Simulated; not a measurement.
The numbers below are computed, except where a source is named.
Species: Sc2+. Configuration: [Ne] 3s2 3p5 3d1 4d1 (not the ground configuration).

Code: a radial shooting solver on a logarithmic mesh with Libxc functionals. Model: scalar-relativistic Kohn-Sham, exchange-only LDA, spin-unpolarised, spherical densities, point nucleus.

Energy parts (hartree):
total: -758.32381
kinetic: 764.79446
electron-nucleus: -1788.28361
Hartree: 299.81530
exchange: -34.64997

Orbitals (lengths in bohr, moments of r in powers of bohr):
orbital,occ.,eigenvalue (hartree),<r>
1s,2,-162.1626,0.07320
2s,2,-18.35414,0.3444
2p,6,-15.23869,0.3079
3s,2,-2.90089,1.057
3p,5,-2.10914,1.130
3d,1,-0.93211,1.377
4d,1,-0.31326,4.607

The highest occupied level is 4d at -8.524 eV. Summed over all electrons, <r^2> = 37.56 bohr^2, which gives a Langevin (diamagnetic) susceptibility term of -29.7 x 10^-6 cm^3/mol. The density falls to 0.001 e/bohr^3 at r = 4.59 bohr.

The calculation behind this took 0.08 s of wall time on one thread (processor not recorded).
